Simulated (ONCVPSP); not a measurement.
## Pseudopotential generation for plutonium: ONCV, PBE, fully relativistic.

ONCVPSP 4.0.1 was run on this input:

```
# ATOM AND REFERENCE CONFIGURATION
# atsym  z   nc   nv     iexc    psfile
  Pu 94.00   13    4        4      upf
#
#   n    l    f
    1    0    2.00
    2    0    2.00
    2    1    6.00
    3    0    2.00
    3    1    6.00
    3    2   10.00
    4    0    2.00
    4    1    6.00
    4    2   10.00
    4    3   14.00
    5    0    2.00
    5    1    6.00
    5    2   10.00
    5    3    6.00
    6    0    2.00
    6    1    6.00
    7    0    2.00
#
# PSEUDOPOTENTIAL AND OPTIMIZATION
# lmax
    3
#
#   l,   rc,      ep,       ncon, nbas, qcut
    0    2.65    0.00    4    9    4.90
    1    2.20    0.00    4    8    6.00
    2    2.20    0.22    5   10    4.40
    3    1.40    0.00    5    9   10.00
#
# LOCAL POTENTIAL
# lloc, lpopt,  rc(5),   dvloc0
    4    3    1.30    3.00
#
# VANDERBILT-KLEINMAN-BYLANDER PROJECTORs
# l, nproj, debl
    0    2    2.90
    1    2    3.70
    2    1    2.50
    3    2    2.60
#
# MODEL CORE CHARGE
# icmod, fcfact, rcfact
    3    6.00    1.20
#
# LOG DERIVATIVE ANALYSIS
# epsh1, epsh2, depsh
   -3.00    5.00    0.02
#
# OUTPUT GRID
# rlmax, drl
    6.00    0.01
#
# TEST CONFIGURATIONS
# ncnf
    4
# nvcnf
#   n    l    f
    4
    5    3    6.00
    6    0    2.00
    6    1    6.00
    7    0    1.00
#
    4
    5    3    6.00
    6    0    2.00
    6    1    6.00
    7    0    0.00
#
    4
    5    3    5.00
    6    0    2.00
    6    1    6.00
    7    0    0.00
#
    5
    5    3    6.00
    6    0    2.00
    6    1    6.00
    7    0    0.00
    7    1    2.00
#
```

Command:

```bash
oncvpspr.x < Pu.dat > Pu.out
```

Output (shortened: citation, most of the input echo, consistency checks and plot data are left out):

```
ONCVPSP  (Optimized Norm-Conservinng Vanderbilt PSeudopotential)
relativistic version 4.0.1

#   n    l    f        energy (Ha)
    1    0    2.00    -4.4872017D+03
    2    0    2.00    -8.4480002D+02
    2    1    6.00    -6.5813849D+02    -8.1487720D+02
    3    0    2.00    -2.1466440D+02
    3    1    6.00    -1.6479665D+02    -2.0112074D+02
    3    2   10.00    -1.3637591D+02    -1.4364983D+02
    4    0    2.00    -5.5333201D+01
    4    1    6.00    -3.9629640D+01    -4.9202609D+01
    4    2   10.00    -2.8212101D+01    -2.9958972D+01
    4    3   14.00    -1.5026208D+01    -1.5489932D+01
    5    0    2.00    -1.2338487D+01
    5    1    6.00    -7.6006581D+00    -9.9239254D+00
    5    2   10.00    -3.7378999D+00    -4.0830064D+00
    5    3    6.00    -5.3767637D-02    -9.0895331D-02
    6    0    2.00    -1.7926934D+00
    6    1    6.00    -7.3659612D-01    -1.0993073D+00
    7    0    2.00    -1.4226788D-01

Reference configufation results
  iterations    34
  all-electron total energy (Ha)   -2.96920168D+04

Begin loop to  construct optimized pseudo wave functions
and semi-local pseudopoentials for all angular momenta

Calculating optimized projector #   1

 for l=   0

    Fraction of norm inside rc  0.987211
    Optimizing pswf for qcut=   4.90 a_B^-1,  ecut=  12.02 Ha
    Residual kinetic energy error=  4.20D-07 Ha

    Energy error per electron        Cutoff
         Ha          eV             Ha
         0.01000     0.27211        2.75
         0.00100     0.02721        6.89
         0.00010     0.00272        8.80
         0.00001     0.00027       10.40

Calculating optimized projector #   2

 for l=   0

    Fraction of norm inside rc  0.129009
    Optimizing pswf for qcut=   4.90 a_B^-1,  ecut=  12.02 Ha
    Residual kinetic energy error=  1.59D-06 Ha

    Energy error per electron        Cutoff
         Ha          eV             Ha
         0.01000     0.27211        2.33
         0.00100     0.02721        6.83
         0.00010     0.00272        9.08
         0.00001     0.00027       10.90

   Wellstate for l =  1  n =  9 kap= -2
     eigenvalue =   2.9634
     asymptotic potential =   3.4634
     half-point radius =  4.3696

Calculating optimized projector #   1

 for l=   1

    Fraction of norm inside rc  0.742551
    Optimizing pswf for qcut=   5.99 a_B^-1,  ecut=  17.96 Ha
    Residual kinetic energy error=  2.86D-06 Ha

    Energy error per electron        Cutoff
         Ha          eV             Ha
         0.01000     0.27211        8.88
         0.00100     0.02721       12.51
         0.00010     0.00272       14.93
         0.00001     0.00027       16.87

Calculating optimized projector #   2

 for l=   1

    Fraction of norm inside rc  0.111118
    Optimizing pswf for qcut=   5.99 a_B^-1,  ecut=  17.96 Ha
    Residual kinetic energy error=  5.93D-05 Ha

    Energy error per electron        Cutoff
         Ha          eV             Ha
         0.01000     0.27211       11.00
         0.00100     0.02721       14.70
         0.00010     0.00272       17.36
         0.00001     0.00027       35.85

   Wellstate for l =  1  n =  9 kap=  1
     eigenvalue =   2.6007

Calculating optimized projector #   1

 for l=   1

    Fraction of norm inside rc  0.872459
    Optimizing pswf for qcut=   5.99 a_B^-1,  ecut=  17.96 Ha
    Residual kinetic energy error=  3.41D-06 Ha

    Energy error per electron        Cutoff
         Ha          eV             Ha
         0.01000     0.27211        5.45
         0.00100     0.02721       11.99
         0.00010     0.00272       14.79
         0.00001     0.00027       16.94

Calculating optimized projector #   2

 for l=   1

    Fraction of norm inside rc  0.137586
    Optimizing pswf for qcut=   5.99 a_B^-1,  ecut=  17.96 Ha
    Residual kinetic energy error=  8.72D-05 Ha

    Energy error per electron        Cutoff
         Ha          eV             Ha
         0.01000     0.27211        9.82
         0.00100     0.02721       14.64
         0.00010     0.00272       17.78
         0.00001     0.00027       48.84

WARNING wellstate: moderately localized bound state found for n= 6 l=  2
WARNING scattering state with energy  0.05000000
WARNING will be used for the first projector

   Wellstate for l =  2  n =  6 kap= -3
     eigenvalue =   0.0500
     asymptotic potential =   0.5500
     half-point radius =  3.9636

Calculating optimized projector #   1

 for l=   2

    Fraction of norm inside rc  0.354615
    Optimizing pswf for qcut=   4.40 a_B^-1,  ecut=   9.66 Ha
    Residual kinetic energy error=  1.30D-04 Ha

    Energy error per electron        Cutoff
         Ha          eV             Ha
         0.01000     0.27211        3.59
         0.00100     0.02721        5.14
         0.00010     0.00272       10.36
         0.00001     0.00027       40.60

   Wellstate for l =  2  n =  6 kap=  2
     eigenvalue =   0.2200

Calculating optimized projector #   1

 for l=   2

    Fraction of norm inside rc  0.392324
    Optimizing pswf for qcut=   4.40 a_B^-1,  ecut=   9.66 Ha
    Residual kinetic energy error=  1.88D-04 Ha

    Energy error per electron        Cutoff
         Ha          eV             Ha
         0.01000     0.27211        3.95
         0.00100     0.02721        5.48
         0.00010     0.00272       12.82
         0.00001     0.00027       65.25

   Wellstate for l =  3  n =  7 kap= -4
     eigenvalue =   2.5462
     asymptotic potential =   3.0462
     half-point radius =  3.5396

Calculating optimized projector #   1

 for l=   3

    Fraction of norm inside rc  0.573498
    Optimizing pswf for qcut=  10.01 a_B^-1,  ecut=  50.14 Ha
    Residual kinetic energy error=  7.23D-04 Ha

    Energy error per electron        Cutoff
         Ha          eV             Ha
         0.01000     0.27211       40.88
         0.00100     0.02721       48.97
         0.00010     0.00272      139.34
         0.00001     0.00027      175.38

Calculating optimized projector #   2

 for l=   3

    Fraction of norm inside rc  0.074067
    Optimizing pswf for qcut=  10.01 a_B^-1,  ecut=  50.14 Ha
    Residual kinetic energy error=  7.50D-04 Ha

    Energy error per electron        Cutoff
         Ha          eV             Ha
         0.01000     0.27211       40.01
         0.00100     0.02721       49.08
         0.00010     0.00272       76.90
         0.00001     0.00027      173.49

   Wellstate for l =  3  n =  7 kap=  3
     eigenvalue =   2.5091

Calculating optimized projector #   1

 for l=   3

    Fraction of norm inside rc  0.605710
    Optimizing pswf for qcut=  10.01 a_B^-1,  ecut=  50.14 Ha
    Residual kinetic energy error=  8.59D-04 Ha

    Energy error per electron        Cutoff
         Ha          eV             Ha
         0.01000     0.27211       41.46
         0.00100     0.02721       49.59
         0.00010     0.00272      143.79
         0.00001     0.00027      172.04

Calculating optimized projector #   2

 for l=   3

    Fraction of norm inside rc  0.073141
    Optimizing pswf for qcut=  10.01 a_B^-1,  ecut=  50.14 Ha
    Residual kinetic energy error=  8.53D-04 Ha

    Energy error per electron        Cutoff
         Ha          eV             Ha
         0.01000     0.27211       40.57
         0.00100     0.02721       49.54
         0.00010     0.00272       79.28
         0.00001     0.00027      176.34

Construct Vanderbilt / Kleinmman-Bylander projectors

B matrix Hermiticity error, ll=  0  kap= -1
   1   2    1.5778D-04

  Orthonormal projector coefficients  6.9288E+00  1.2495E+00

B matrix Hermiticity error, ll=  1  kap= -2
   1   2    3.5606D-04

  Orthonormal projector coefficients  7.8744E+00  1.2092E+00

B matrix Hermiticity error, ll=  1  kap=  1
   1   2    4.5696D-04

  Orthonormal projector coefficients  6.9966E+00  1.3632E+00

B matrix Hermiticity error, ll=  3  kap= -4
   1   2   -4.3263D-04

  Orthonormal projector coefficients -9.3574E+00 -3.0622E+00

B matrix Hermiticity error, ll=  3  kap=  3
   1   2   -4.5161D-04

  Orthonormal projector coefficients -9.6142E+00 -3.1697E+00

 Orthonormal scalar projector coefficients, l =  1
  7.5305E+00  1.2978E+00  1.3641E-02  4.2112E-04

 Orthonormal spin-orbit projector coefficients, l =  1
  1.1049E+00 -6.9683E-01  7.8173E-02 -3.7310E-03

 Orthonormal scalar projector coefficients, l =  2
  2.7525E+00  2.0450E-03

 Orthonormal spin-orbit projector coefficients, l =  2
 -7.3831E-02  5.0826E-02

 Orthonormal scalar projector coefficients, l =  3
 -9.4674E+00 -3.1083E+00 -2.0446E-05 -4.0996E-06

 Orthonormal spin-orbit projector coefficients, l =  3
  7.4413E-02  3.0695E-02 -8.7899E-04 -1.3651E-04

Model core correction analysis
  based on d2Exc/dn_idn_j

d2excae - all-electron derivatives

   -1.199737D-02   -1.219303D-02   -9.478746D-03   -2.469232D-03
   -1.219295D-02   -1.775336D-02   -1.365443D-02   -1.087978D-03
   -9.478679D-03   -1.365445D-02   -1.434078D-02   -2.570150D-03
   -2.468836D-03   -1.087862D-03   -2.569582D-03   -2.142910D-02

d2excps - pseudofunction derivatives with no core correction

   -2.613396D-02   -2.450873D-02   -1.642784D-02   -3.605139D-03
   -2.450728D-02   -3.136362D-02   -1.793965D-02   -2.250725D-03
   -1.642784D-02   -1.793967D-02   -2.033831D-02   -3.241063D-03
   -3.604444D-03   -2.250375D-03   -3.240016D-03   -2.445106D-02

rms 2nd derivative error    7.386618E-03

rmatch, rhocmatch    1.1332    7.0283

Teter function model core charge with specified parameters

d2excps - pseudofunction derivatives with core correction

   -1.808196D-02   -1.775798D-02   -1.417448D-02   -3.088919D-03
   -1.775795D-02   -1.934474D-02   -1.584599D-02   -1.256585D-03
   -1.417426D-02   -1.584581D-02   -1.957484D-02   -3.091125D-03
   -3.088181D-03   -1.256292D-03   -3.090081D-03   -2.436520D-02

rms 2nd derivative error    3.469320E-03

Pseudoatom total energy  -72.302572

Diagnostic tests using Vanderbilt-Kleinman-Bylander pseudopotentials
  relativistic with J = L +/- 1/2 projectors

   l  kap   rcore       rmatch      e in        delta e    norm test   slope test

   0  -1   2.6657035   2.7466401  -1.7926934   0.0000006   1.0001515   1.0001380
   0  -1   2.6657035   2.7466401  -0.1422679   0.0000004   1.0000209   1.0000177

   1  -2   2.2012860   2.2681218  -0.7365961  -0.0000036   1.0000678   1.0000800
   1   1   2.2012860   2.2681218  -1.0993073  -0.0000003   1.0000973   1.0000978
   1  -2   2.2012860   2.2681218   2.9634039   0.0000675   1.0002998   1.0002998
   1   1   2.2012860   2.2681218   2.8582133   0.0000483   1.0002577   1.0002577

   2  -3   2.2012860   2.2681218   0.0500000   0.0000028   1.0000010   1.0000010
   2   2   2.2012860   2.2681218   0.0210283   0.0000044   1.0000022   1.0000022

   3  -4   1.4054905   1.4481642  -0.0537676  -0.0000057   1.0001592   1.0001831
   3   3   1.4054905   1.4481642  -0.0908953   0.0000439   1.0001928   1.0000792
   3  -4   1.4054905   1.4481642   2.5462324   0.0000120   1.0005584   1.0005584
   3   3   1.4054905   1.4481642   2.5357456   0.0000241   1.0005531   1.0005531

Diagnostic tests using Vanderbilt-Kleinman-Bylander pseudopotentials
  relativistic with scalar and spin-orbit non-local projectors

   l  kap   rcore       rmatch      e in        delta e    norm test   slope test

   0  -1   2.6657035   2.7466401  -1.7926934   0.0000006   1.0001515   1.0001380
   0  -1   2.6657035   2.7466401  -0.1422679   0.0000004   1.0000209   1.0000177

   1  -2   2.2012860   2.2681218  -0.7365961  -0.0000829   1.0000623   0.9999574
   1   1   2.2012860   2.2681218  -1.0993073  -0.0000668   1.0000776   1.0000276
   1  -2   2.2012860   2.2681218   2.9634039   0.0000055   1.0003207   1.0003207
   1   1   2.2012860   2.2681218   2.8582133  -0.0000595   1.0002716   1.0002716

   2  -3   2.2012860   2.2681218   0.0500000  -0.0006748   1.0000371   1.0000371
   2   2   2.2012860   2.2681218   0.0210283  -0.0006788   1.0000374   1.0000374

   3  -4   1.4054905   1.4481642  -0.0537676  -0.0000033   1.0001600   1.0001897
   3   3   1.4054905   1.4481642  -0.0908953   0.0000465   1.0001933   1.0000848
   3  -4   1.4054905   1.4481642   2.5462324   0.0000135   1.0005591   1.0005591
   3   3   1.4054905   1.4481642   2.5357456   0.0000254   1.0005537   1.0005537

Ghost test for J = L + 1/2

 Testing for bound ghosts
   n   l    E NL Schr. Eq   E Basis Diag.   E Cutoff

   1   0       -1.792693       -1.792686     49.58
   2   0       -0.142267       -0.133896     49.58

   2   1       -0.736600       -0.736552     62.72

   3   2       -0.043886       -0.022113     91.21

   4   3       -0.053773       -0.043741    249.70

 Testing for highly-localized positive-energy ghosts
       l    <radius>/rc     E Basis Diag.   E Cutoff

       0        0.321070        1.018615     49.58  WARNING - GHOST(+)

       1        0.646564        5.765981     62.72  WARNING - GHOST(+)

Ghost test for J = L - 1/2

 Testing for bound ghosts
   n   l    E NL Schr. Eq   E Basis Diag.   E Cutoff

   1   0       -1.792693       -1.792686     49.58
   2   0       -0.142267       -0.133896     49.58

   2   1       -1.099308       -1.099302     62.72

   3   2       -0.058709       -0.042304     91.21

   4   3       -0.090851       -0.083093    249.70

 Testing for highly-localized positive-energy ghosts
       l    <radius>/rc     E Basis Diag.   E Cutoff

       0        0.321070        1.018615     49.58  WARNING - GHOST(+)

       1        0.878814        7.015486     62.72  WARNING - GHOST(+)

Test configuration 0

   n   l kap    f        eae           eps        diff
   1   0  -1  2.0000-4487.20169179
   2   0  -1  2.0000 -844.80001754
   2   1  -2  4.0000 -658.13848690
   2   1   1  2.0000 -814.87720439
   3   0  -1  2.0000 -214.66440446
   3   1  -2  4.0000 -164.79665134
   3   1   1  2.0000 -201.12074371
   3   2  -3  6.0000 -136.37591457
   3   2   2  4.0000 -143.64983191
   4   0  -1  2.0000  -55.33320102
   4   1  -2  4.0000  -39.62963998
   4   1   1  2.0000  -49.20260857
   4   2  -3  6.0000  -28.21210122
   4   2   2  4.0000  -29.95897227
   4   3  -4  8.0000  -15.02620761
   4   3   3  6.0000  -15.48993194
   5   0  -1  2.0000  -12.33848700
   5   1  -2  4.0000   -7.60065808
   5   1   1  2.0000   -9.92392540
   5   2  -3  6.0000   -3.73789986
   5   2   2  4.0000   -4.08300642
   5   3  -4  3.4286   -0.05376764   -0.05377338   -5.74E-06
   5   3   3  2.5714   -0.09089533   -0.09085138    4.39E-05
   6   0  -1  2.0000   -1.79269341   -1.79269280    6.04E-07
   6   1  -2  4.0000   -0.73659612   -0.73659975   -3.63E-06
   6   1   1  2.0000   -1.09930733   -1.09930766   -3.36E-07
   7   0  -1  2.0000   -0.14226788   -0.14226748    3.99E-07

    Total energies and differences
      AE_ref= -2.96920168E+04  AE_tst= -2.96920168E+04  dif=  0.00E+00
      PS_ref= -7.23025720E+01  PS_tst= -7.23025720E+01  dif= -8.67E-13
      PSP excitation error=  8.67E-13

Test configuration 1

   n   l kap    f        eae           eps        diff
   1   0  -1  2.0000-4487.42653148
   2   0  -1  2.0000 -845.02347532
   2   1  -2  4.0000 -658.36192058
   2   1   1  2.0000 -815.10090782
   3   0  -1  2.0000 -214.88673365
   3   1  -2  4.0000 -165.01895992
   3   1   1  2.0000 -201.34313892
   3   2  -3  6.0000 -136.59826038
   3   2   2  4.0000 -143.87221782
   4   0  -1  2.0000  -55.55565574
   4   1  -2  4.0000  -39.85212131
   4   1   1  2.0000  -49.42506507
   4   2  -3  6.0000  -28.43456592
   4   2   2  4.0000  -30.18143558
   4   3  -4  8.0000  -15.24856125
   4   3   3  6.0000  -15.71228094
   5   0  -1  2.0000  -12.56102618
   5   1  -2  4.0000   -7.82353152
   5   1   1  2.0000  -10.14654016
   5   2  -3  6.0000   -3.96129778
   5   2   2  4.0000   -4.30626768
   5   3  -4  3.4286   -0.27797691   -0.27814662   -1.70E-04
   5   3   3  2.5714   -0.31546235   -0.31561420   -1.52E-04
   6   0  -1  2.0000   -2.01957379   -2.01911508    4.59E-04
   6   1  -2  4.0000   -0.96364528   -0.96347552    1.70E-04
   6   1   1  2.0000   -1.32667654   -1.32647114    2.05E-04
   7   0  -1  1.0000   -0.32844564   -0.32840390    4.17E-05

    Total energies and differences
      AE_ref= -2.96920168E+04  AE_tst= -2.96917834E+04  dif=  2.33E-01
      PS_ref= -7.23025720E+01  PS_tst= -7.20692699E+01  dif=  2.33E-01
      PSP excitation error=  1.21E-04

Test configuration 2

psatom_r: WARNING lschvkbb convergence error n,l,kap,iter=   4   3  -4

ea(ii),et,emin,emax -5.377338E-02 -5.915071E-02 -5.915071E-02 -5.915071E-02

psatom_r: WARNING lschvkbb convergence error n,l,kap,iter=   4   3  -4

ea(ii),et,emin,emax -5.377338E-02 -4.839604E-02 -4.839604E-02 -4.839604E-02

psatom_r: WARNING lschvkbb convergence error n,l,kap,iter=   1   0  -1

ea(ii),et,emin,emax -1.798284E+00 -1.618456E+00 -1.618456E+00 -1.618456E+00

psatom_r: WARNING lschvkbb convergence error n,l,kap,iter=   2   1  -2

ea(ii),et,emin,emax -7.419583E-01 -6.677625E-01 -6.677625E-01 -6.677625E-01

psatom_r: WARNING lschvkbb convergence error n,l,kap,iter=   2   0  -1

ea(ii),et,emin,emax -1.462849E-01 -1.316564E-01 -1.316564E-01 -1.316564E-01
run_config_r: WARNING for fully non-local PS atom,
 WARNING no output for configuration 3

Test configuration 3

psatom_r: WARNING lschvkbb convergence error n,l,kap,iter=   4   3  -4

ea(ii),et,emin,emax -5.377338E-02 -5.915071E-02 -5.915071E-02 -5.915071E-02

psatom_r: WARNING lschvkbb convergence error n,l,kap,iter=   4   3  -4

ea(ii),et,emin,emax -5.377338E-02 -4.839604E-02 -4.839604E-02 -4.839604E-02

psatom_r: WARNING lschvkbb convergence error n,l,kap,iter=   1   0  -1

ea(ii),et,emin,emax -1.804725E+00 -1.624252E+00 -1.624252E+00 -1.624252E+00

psatom_r: WARNING lschvkbb convergence error n,l,kap,iter=   2   1  -2

ea(ii),et,emin,emax -7.471572E-01 -6.724415E-01 -6.724415E-01 -6.724415E-01

psatom_r: WARNING lschvkbb convergence error n,l,kap,iter=   2   0  -1

ea(ii),et,emin,emax -1.490475E-01 -1.341427E-01 -1.341427E-01 -1.341427E-01
run_config_r: WARNING for fully non-local PS atom,
 WARNING no output for configuration 4

Test configuration 4

psatom_r: WARNING lschvkbb convergence error n,l,kap,iter=   4   3  -4

ea(ii),et,emin,emax -5.377338E-02 -5.915071E-02 -5.915071E-02 -5.915071E-02

psatom_r: WARNING lschvkbb convergence error n,l,kap,iter=   4   3  -4

ea(ii),et,emin,emax -5.377338E-02 -4.839604E-02 -4.839604E-02 -4.839604E-02

psatom_r: WARNING lschvkbb convergence error n,l,kap,iter=   1   0  -1

ea(ii),et,emin,emax -1.798284E+00 -1.618456E+00 -1.618456E+00 -1.618456E+00

psatom_r: WARNING lschvkbb convergence error n,l,kap,iter=   2   1  -2

ea(ii),et,emin,emax -7.419583E-01 -6.677625E-01 -6.677625E-01 -6.677625E-01

psatom_r: WARNING lschvkbb convergence error n,l,kap,iter=   2   0  -1

ea(ii),et,emin,emax -1.462849E-01 -1.316564E-01 -1.316564E-01 -1.316564E-01
run_config_r: WARNING for fully non-local PS atom,
 WARNING no output for configuration 5
```

The run took about 8.2 s on one core of a shared server CPU.
